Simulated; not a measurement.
Species: Ts I. Configuration: [Rn] 5f14 6d10 7s2 7p4 7d1 (a chosen configuration; the ground configuration is not known). Method: Dirac Kohn-Sham, PBE, spin-unpolarised, spherical densities, point nucleus; open shells fill j = l - 1/2 first; computed with a radial shooting solver on a logarithmic mesh with Libxc functionals.

X-ray form factor f0, the Fourier transform of the density (f0(0) = 117):

sin(theta)/lambda (1/angstrom),f0 (electrons)
0.05,114.811
0.1,110.691
0.15,105.547
0.2,100.021
0.25,94.573
0.3,89.412
0.4,80.200
0.5,72.408
0.6,65.786
0.8,55.183
1,47.221
1.25,39.955
1.5,34.658
2,26.875

Timing: the calculation behind this took 0.31 s of wall time on one thread (processor not recorded).
